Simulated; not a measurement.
Reaction (redistribution): `[F][Zn][O][SiH3]` + `[CH3][AlH][OH]` → `[OH][AlH][SiH3]` + `C[O][Zn][F]`

Gas-phase electronic energies from the program, PBE0-D4/def2-TZVP geometries. CBS: MP2 limit from def2 TZ/QZ plus the TZ coupled-cluster correction, frozen cores. DFT in def2-TZVPP. B3LYP here is the variant with VWN-RPA as its local correlation; programs differ in this. HSE06 is defined as in plane-wave codes. Scalar relativity is left out up to krypton. Each species was taken in one conformer, which may not be the lowest.

| level | ΔE (kJ/mol) | difference from CCSD(T)/CBS |
| --- | --- | --- |
| LDA (SPW92) | 182.7 | -31.6 |
| PBE-D4 | 179.1 | -35.2 |
| BLYP-D4 | 193.3 | -21.0 |
| r2SCAN-D4 | 204.8 | -9.5 |
| B97M-V | 207.6 | -6.7 |
| PBE0-D4 | 191.8 | -22.5 |
| B3LYP-D4 | 203.1 | -11.2 |
| r2SCANh-D4 | 207.5 | -6.8 |
| HSE06-D4 | 191.6 | -22.7 |
| BHLYP-D4 | 216.2 | 1.9 |
| CAM-B3LYP-D4 | 210.9 | -3.4 |
| ωB97X-V | 203.5 | -10.8 |
| ωB97M-V | 215.6 | 1.3 |
| B2PLYP | 212.6 | -1.7 |
| PBE | 178.7 | -35.6 |
| revPBE | 176.5 | -37.8 |
| BLYP | 192.1 | -22.2 |
| r2SCAN | 204.7 | -9.6 |
| PBE0 | 191.5 | -22.8 |
| B3LYP | 202.3 | -12.0 |
| r2SCANh | 207.4 | -6.9 |
| r2SCAN0 | 211.0 | -3.3 |
| HSE06 | 191.3 | -23.0 |
| BHLYP | 215.9 | 1.6 |
| CAM-B3LYP | 210.7 | -3.6 |
| LC-ωPBE | 203.6 | -10.7 |
| HF/def2-SVP | 205.3 | -9.0 |
| MP2/def2-SVP | 209.8 | -4.5 |
| CCSD/def2-SVP | 194.6 | -19.7 |
| CCSD(T)/def2-SVP | 192.3 | -22.0 |
| HF/def2-TZVPP | 223.7 | 9.4 |
| MP2/def2-TZVPP | 227.3 | 13.0 |
| SCS-MP2/def2-TZVPP | 223.0 | 8.7 |
| CCSD/def2-TZVPP | 213.3 | -1.0 |
| CCSD(T)/def2-TZVPP | 210.8 | -3.5 |
| HF/def2-QZVPP | 226.2 | 11.9 |
| MP2/def2-QZVPP | 230.1 | 15.8 |
| SCS-MP2/def2-QZVPP | 225.9 | 11.6 |
| HF/CBS(def2) | 226.5 | 12.2 |
| MP2/CBS(def2) | 230.8 | 16.5 |
| CCSD(T)/CBS | 214.3 | 0 |

Largest T1 diagnostic among the species: 0.017.

From BLYP to BHLYP (50 % exact exchange), in def2-TZVPP and without D4, ΔE moves by +23.9 kJ/mol. Leaving LDA and LC-ωPBE aside and taking each functional with its dispersion term where it has one, the values, not all of them listed here, spread over 38.0 kJ/mol, from revPBE-D4 to BHLYP-D4. LDA lies +4.1 kJ/mol from PBE without D4. At CCSD(T), def2-SVP lies −22.0 kJ/mol from the extrapolated value and def2-TZVPP −3.5 kJ/mol.

Wall times of runs on species here (7 to 8 atoms): CCSD(T)/def2-SVP single point (2 runs), 1.2 to 1.9 s each on 2 threads; PBE-D4/def2-TZVPP single point (4 runs), 2.2 to 8 s each on 2 to 4 threads; PBE0-D4/def2-TZVPP single point (4 runs), 2.9 to 9.6 s each on 2 to 4 threads; r2SCAN-D4/def2-TZVPP single point (4 runs), 4 to 43 s each on 2 to 4 threads; MP2/def2-QZVPP single point (2 runs), 13 to 18 s each on 2 threads; PBE0-D4/def2-TZVP vibrational analysis (3 runs), 72 to 98 s each on 2 to 4 threads. The processor was Arm Neoverse V1 (where recorded). Some hosts were shared, and the program was a development build.
